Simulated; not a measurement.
Results of a calculation; reference values are marked as such.
Numerical settings for neutral astatine, [Hg] 6p5. Code: a radial shooting solver on a logarithmic mesh with Libxc functionals. Model: scalar-relativistic Kohn-Sham, PBEsol, spin-unpolarised, spherical densities, point nucleus. The defaults (mesh step 0.008 in ln r, mesh end at 40 bohr or more with all orbitals vanishing there, Anderson mixing 0.5 over 9 steps, residual threshold near 1e-9 with the energy settled to 1e-9 hartree or 1e-11 of itself, here a cap of 97 iterations) give E = -22861.992 hartree and 6p at -6.693 eV in 14 iterations. Run on one thread of a shared host, so times are rough (Arm Neoverse V2): 0.16 s of CPU time, 0.16 s wall, 14 iterations on 2728 mesh points. Changes against that run (0 stands for a change within the tolerance of the run):

setting                    iterations  converged  E (mhartree)  e(6p) (meV)  CPU (s)
mesh step in ln r 0.005            14        yes             0            0     0.25
mesh step in ln r 0.012            14        yes             0            0     0.11
mesh step in ln r 0.05             14        yes        +0.296            0     0.03
mesh end (bohr) 5                  13        yes          +136    +2.44e+03     0.14
mesh end (bohr) 8                  14        yes         +2.08        +95.2     0.15
residual threshold 1e-13           24        yes             0            0     0.21
residual threshold 0.1              9        yes             0       +0.869     0.12
mixing 0.01                        22        yes             0            0     0.25
linear mixing, mixing 0.8          82        yes             0            0      0.8
linear mixing, mixing 1            97         no     +5.04e+05    -1.14e+06      3.9
mixing history 20                  19        yes             0            0      0.2
iteration cap 5                     5         no         +5.69        +14.9     0.07

Settings that end as converged yet miss the energy by more than 1 mhartree: mesh end (bohr) 5 (+0.136 hartree); mesh end (bohr) 8 (+0.00208 hartree). A mesh that ends early acts as a hard wall.
